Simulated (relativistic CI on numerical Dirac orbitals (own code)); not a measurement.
Line list: Electric-dipole lines, Bh⁸⁸⁺

These numbers are calculated, not measured: Dirac-Coulomb-Breit CI, KLI orbitals optimised for each configuration, QED by a radiative potential, unscaled Slater integrals (own radial code, finite nucleus).

Configurations in the expansion (outside the closed core [Ne]): 3s2 3p6 3d, 3s2 3p5 3d2, 3s 3p6 3d2, 3s2 3p6 4s, 3s2 3p6 4p, 3s2 3p6 4d, 3s2 3p5 3d 4s, 3s2 3p6 4f, 3s2 3p5 3d 4p, 3s2 3p5 3d 4d, 3s2 3p5 3d 4f, 3s2 3p6 5s, 3s 3p6 3d 4s, 3s2 3p6 5p, 3s2 3p6 5d, 3s 3p6 3d 4p, 3s2 3p6 5f, 3s2 3p6 5g, 3p6 3d2 4p, 3s 3p6 3d 4d, 3s 3p6 4s2, 3p6 3d3, 3p5 3d4, 3p5 3d3 4s, 3p6 3d2 4s, 3p5 3d2 4s2. Double excitations out of closed p, d and f shells are left out; levels of such configurations are missing from the list, as are those of other unlisted configurations, and high levels can miss mixing partners. These lack a partner that the ground configuration has and come out too high: 3s2 3p5 3d 4p, 3s2 3p5 3d 4d, 3s2 3p5 3d 4f.

| λ vac (Å) | Lower | Upper | A (s⁻¹) | log gf | S velocity/length |
| --- | --- | --- | --- | --- | --- |
| 1.8760 | 3s2 3p6 3d 2D_5/2 [4] | 3s2 3p5 3d 4d 2F°_7/2 [226] | 6.94e+14 | 0.47 | 0.98 |
| 1.8762 | 3s2 3p6 3d 2D_3/2 [1] | 3s2 3p5 3d 4d 2F°_5/2 [137] | 8.45e+14 | 0.43 | 0.97 |
| 1.9518 | 3s2 3p6 3d 2D_3/2 [1] | 3s2 3p6 4f 2F°_5/2 [112] | 1.02e+15 | 0.54 | 1.00 |
| 1.9522 | 3s2 3p5 3d2 4D°_3/2 [2] | 3s2 3p5 3d 4f 4F_5/2 [171] | 7.92e+14 | 0.43 | 0.98 |
| 1.9528 | 3s2 3p5 3d2 4F°_5/2 [5] | 3s2 3p5 3d 4f 4G_7/2 [174] | 1.30e+15 | 0.78 | 0.98 |
| 1.9539 | 3s2 3p5 3d2 2G°_7/2 [6] | 3s2 3p5 3d 4f 2H_9/2 [173] | 1.63e+15 | 0.97 | 0.98 |
| 1.9543 | 3s2 3p5 3d2 4G°_9/2 [9] | 3s2 3p5 3d 4f 2H_11/2 [255] | 7.94e+14 | 0.74 | 0.98 |
| 1.9544 | 3s2 3p5 3d2 4D°_1/2 [3] | 3s2 3p5 3d 4f 4F_3/2 [172] | 1.34e+15 | 0.49 | 0.97 |
| 1.9572 | 3s2 3p5 3d2 2G°_9/2 [18] | 3s2 3p5 3d 4f 2H_11/2 [266] | 1.09e+15 | 0.88 | 0.98 |
| 1.9574 | 3s2 3p5 3d2 2H°_11/2 [12] | 3s2 3p5 3d 4f 2I_13/2 [258] | 1.14e+15 | 0.96 | 0.98 |
| 1.9623 | 3s2 3p5 3d2 2P°_3/2 [7] | 3s2 3p5 3d 4f 2D_5/2 [176] | 9.73e+14 | 0.53 | 0.99 |
| 2.0638 | 3s2 3p5 3d2 4G°_11/2 [23] | 3s2 3p5 3d 4f 4H_13/2 [282] | 1.11e+15 | 1.00 | 0.98 |
| 2.0657 | 3s2 3p5 3d2 4F°_9/2 [25] | 3s2 3p5 3d 4f 4G_11/2 [285] | 1.70e+15 | 1.12 | 0.98 |
| 2.0683 | 3s2 3p6 3d 2D_5/2 [4] | 3s2 3p6 4f 2F°_7/2 [114] | 1.03e+15 | 0.72 | 0.99 |
| 2.0707 | 3s2 3p5 3d2 4G°_9/2 [9] | 3s2 3p5 3d 4f 2H_11/2 [179] | 8.78e+14 | 0.83 | 0.98 |
| 2.0723 | 3s2 3p5 3d2 4F°_7/2 [10] | 3s2 3p5 3d 4f 4F_9/2 [180] | 8.04e+14 | 0.71 | 0.98 |
| 2.0731 | 3s2 3p5 3d2 4D°_5/2 [8] | 3s2 3p5 3d 4f 4D_7/2 [178] | 9.27e+14 | 0.68 | 0.98 |
| 2.0742 | 3s2 3p5 3d2 2H°_11/2 [12] | 3s2 3p5 3d 4f 2I_13/2 [181] | 9.01e+14 | 0.91 | 0.98 |
| 2.0775 | 3s2 3p5 3d2 2G°_9/2 [18] | 3s2 3p5 3d 4f 2H_11/2 [189] | 8.41e+14 | 0.81 | 0.98 |
| 4.5233 | 3s2 3p6 3d 2D_3/2 [1] | 3s2 3p5 3d2 2D°_3/2 [34] | 1.54e+14 | 0.28 | 0.93 |

Terms are leading LS components. Brackets give the number of a level in order of energy, since labels repeat. The list gives strong lines, with weight on those to low levels, among the lowest 400 of 960 levels, so that lines to higher ones, which can be the strongest, are missing. Levels whose partners in the same complex of configurations lie outside the list can be far off, and so can their lines. Rates are taken at the computed energies, electric ones in the length gauge. A velocity-to-length ratio far from 1 marks an uncertain rate.

At this charge energies of transitions that change n are usually good to better than 1 %, and those within a shell (Δn = 0) to a few per cent.

LS names give the leading component of a level, which can be under half, so a name can repeat, a term be missing and a line seem to break the LS rules.

Cost: the calculation behind this needed 2 s (wall time) on one thread of Arm Neoverse V1. The host was shared with other jobs, which can slow a run.
